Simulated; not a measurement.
Polarisabilities and homonuclear dispersion coefficients (atomic units). All-electron calculation, scalar-relativistic Kohn-Sham, exchange-only LDA, spin-polarised, spherical densities, finite nucleus; open shells are filled with parallel spins first (spin-orbit coupling, left out, can overturn this in heavy ions); Fermi nuclear charge, rms radius of each element as measured or else 0.836 A^(1/3) + 0.57 fm. Program: a radial shooting solver on a logarithmic mesh with Libxc functionals. Response by self-consistent Sternheimer equations with the Hartree and adiabatic exchange-only LDA kernel, the relativistic mass of each level held fixed and spin-orbit coupling left out. For heavy and open-shell atoms this level of theory can miss by tens of per cent. "Uncoupled" leaves out the induced potential. Quadrupole and octupole values are given only where no p, d or f shell is open.

| species | configuration | alpha1 (bohr^3) | alpha1, uncoupled | alpha2 (bohr^5) | alpha3 (bohr^7) | C6 | C8 | recommended alpha1 |
|---|---|---|---|---|---|---|---|---|
| Sc | [Ar] 3d1 4s2 | 127.0 | 252.5 | - | - | 1596 | - | 97 +/- 10 |
| Rf2+ | [Rn] 5f14 7s2 | 28.02 | 49.33 | 383.5 | 2193 | 243.4 | 10430 | - |
| Ne3+ | [He] 2s2 2p3 | 0.7003 | 0.8770 | - | - | 0.6231 | - | - |
| Cr | [Ar] 3d5 4s1 | 71.47 | 117.5 | - | - | 599.9 | - | 83 +/- 12 |
| Tb3+ | [Xe] 4f8 | 5.722 | 11.05 | - | - | 31.30 | - | - |
| Es | [Rn] 5f11 7s2 | 126.4 | 237.2 | - | - | 1825 | - | 118 +/- 20 |
| Tc+ | [Kr] 4d5 5s1 | 33.89 | 55.62 | - | - | 255.2 | - | - |

Recommended values: Schwerdtfeger and Nagle, table of static dipole polarisabilities (2023 update), measured or computed.

Run times: 7 timed runs behind this took 0.39 to 4.6 s of wall time each (median 2 s), on one thread (processor not recorded).
